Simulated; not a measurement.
Input:
A basis named .json is the Basis Set Exchange file of that set.

Input:
```yaml
crystal:
  periodic: [false, false, false]
  atoms:
    - {symbol: Cr, position_ang: [0.22750457, -0.22640572, 0.26140648]}
    - {symbol: O, position_ang: [1.63015709, -0.75506695, -0.19819403]}
    - {symbol: O, position_ang: [-0.48751395, -1.06326647, 1.37790191]}
    - {symbol: Cl, position_ang: [-0.85889733, 1.17531792, -0.92420109]}
basis:
  gaussian:
    orbitals: def2-TZVPPD.json
    fitting: {mean_field: def2-universal-jkfit, correlation: def2-TZVPPD-RIFIT.json}
magnetization: {spin_polarized: true, initial_magnetization: 1}
correlation: {method: mp2, electrons: outside_noble_gas}
```

Task: What final total energy does it print?

Result: -1653.34394 Eh (RI-MP2/def2-TZVPPD). The basis has 198 functions.

The spin state was set by rule; other spins were not relaxed.

The determinant is spin-contaminated: <S^2> is 2.45 against 0.75 for a pure state.
